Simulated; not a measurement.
A nudged elastic band was laid between two geometries of C₃H₁₀BFSi (16 atoms, charge 0, multiplicity 1).

Method: RKS B3LYP-D4/def2-SVP.

```json
{"movable images": "7", "climbing image": "yes", "spring": "5.0 eV/Å²", "optimiser": "quadratic models (default)", "start path": "through a guess of the saddle point", "force threshold": "0.03 eV/Å", "iteration limit": "50", "end points": "relaxed"}
```

First end point:

```xyz
16
Properties=species:S:1:pos:R:3
B -1.581 -0.689 0.167
C -0.209 -0.068 0.464
F -0.227 0.854 1.540
Si 0.738 -1.602 1.228
C 0.617 0.532 -0.679
C -0.003 1.822 -1.220
H -1.683 -1.419 -0.788
H -2.504 -0.550 0.927
H 1.086 -2.594 0.172
H 1.975 -1.033 1.827
H -0.080 -2.257 2.285
H 0.699 -0.220 -1.482
H 1.643 0.738 -0.327
H -0.135 2.553 -0.408
H 0.636 2.279 -1.992
H -0.993 1.631 -1.668
```

Last end point:

```xyz
16
Properties=species:S:1:pos:R:3
B -1.581 -0.685 0.169
C -0.208 -0.067 0.466
F -0.224 0.856 1.542
Si 0.737 -1.603 1.226
C 0.618 0.533 -0.677
C -0.005 1.820 -1.223
H -2.503 -0.544 0.929
H -1.685 -1.416 -0.786
H 1.086 -2.592 0.168
H 1.975 -1.038 1.829
H -0.081 -2.263 2.281
H 0.705 -0.220 -1.478
H 1.642 0.743 -0.323
H -0.142 2.552 -0.412
H 0.635 2.277 -1.994
H -0.993 1.624 -1.673
```

Question: Which bonds break or form, and what moves?

Answer: No bond is made or broken. The dihedral H7–B1–C2–Si4 goes from -76 to 98°. The two ends are copies of one structure, up to a mirror image or an exchange of like atoms.

Question: Give the energies along the band, and the barrier.

Answer: It converged. The highest image is number 4 of 0 to 8, 34.4 kJ/mol above the ends, which have the same energy within 2 meV. A vibrational analysis at the climbing image gives one clearly imaginary mode, 196i cm⁻¹: a first-order saddle point.

```json
{"image": "0", "path coordinate (Å)": "0.00", "energy (kJ/mol)": "0.0", "dihedral H7–B1–C2–Si4 (°)": "-76"}
{"image": "1", "path coordinate (Å)": "0.61", "energy (kJ/mol)": "3.7", "dihedral H7–B1–C2–Si4 (°)": "-60"}
{"image": "2", "path coordinate (Å)": "1.23", "energy (kJ/mol)": "14.6", "dihedral H7–B1–C2–Si4 (°)": "-38"}
{"image": "3", "path coordinate (Å)": "1.84", "energy (kJ/mol)": "28.6", "dihedral H7–B1–C2–Si4 (°)": "-16"}
{"image": "4", "path coordinate (Å)": "2.45", "energy (kJ/mol)": "34.4", "dihedral H7–B1–C2–Si4 (°)": "5"}
{"image": "5", "path coordinate (Å)": "3.12", "energy (kJ/mol)": "33.5", "dihedral H7–B1–C2–Si4 (°)": "30"}
{"image": "6", "path coordinate (Å)": "3.78", "energy (kJ/mol)": "24.3", "dihedral H7–B1–C2–Si4 (°)": "55"}
{"image": "7", "path coordinate (Å)": "4.45", "energy (kJ/mol)": "6.1", "dihedral H7–B1–C2–Si4 (°)": "79"}
{"image": "8", "path coordinate (Å)": "5.11", "energy (kJ/mol)": "0.0", "dihedral H7–B1–C2–Si4 (°)": "98"}
```

Question: What is the geometry of the highest image?

Answer: 
```xyz
16
Properties=species:S:1:pos:R:3
B -1.656 -0.624 0.110
C -0.142 -0.235 0.404
F -0.486 0.689 1.477
Si 0.868 -1.617 1.250
C 0.649 0.521 -0.662
C -0.032 1.776 -1.212
H -2.117 -1.672 0.488
H -2.380 0.181 -0.416
H 1.109 -2.706 0.255
H 2.178 -1.085 1.724
H 0.100 -2.164 2.402
H 0.860 -0.192 -1.481
H 1.633 0.797 -0.244
H -0.306 2.453 -0.390
H 0.647 2.316 -1.889
H -0.949 1.539 -1.772
```

Question: What are the harmonic wavenumbers there?

Answer: 196i, 79, 153, 183, 210, 235, 265, 289, 342, 389, 615, 634, 650, 760, 806, 885, 926, 948, 955, 975, 1004, 1015, 1080, 1118, 1182, 1244, 1314, 1370, 1397, 1447, 1467, 1483, 2211, 2225, 2242, 2580, 2676, 3014, 3043, 3053, 3123, 3134 cm⁻¹.

The run took 8.5 min on 2 threads of Arm Neoverse V2 (shared host), peak memory 0.42 GiB.
